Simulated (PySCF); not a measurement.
All values below come from PySCF with TPSSh-D3(BJ)/def2-TZVP // TPSS-D3(BJ)/def2-SVP. All species are isolated molecules in the gas phase. One relaxed conformer stands for a flexible species; it need not be the lowest. 

Reference species: [Zn(Cl)2] (neutral, multiplicity 1).

| Property | Result |
|---|---|
| HOMO | -8.39 eV |
| charge on the central atom (Mulliken) | 0.62 e |
| LUMO | -2.16 eV |

Changed species: [Zn(N(CH3)2)2] (2 of 2 Cl replaced by N(CH3)2; the reference has 0 of 2 Cl replaced by N(CH3)2).

**Question.** Give the shifts of the HOMO, charge on the central atom (Mulliken) and LUMO.

**Answer.** the HOMO rises by 3.36 eV, to -5.03 eV; the charge on the central atom (Mulliken) drops by 0.46 e, to 0.16 e; the LUMO rises by 1.60 eV, to -0.56 eV.
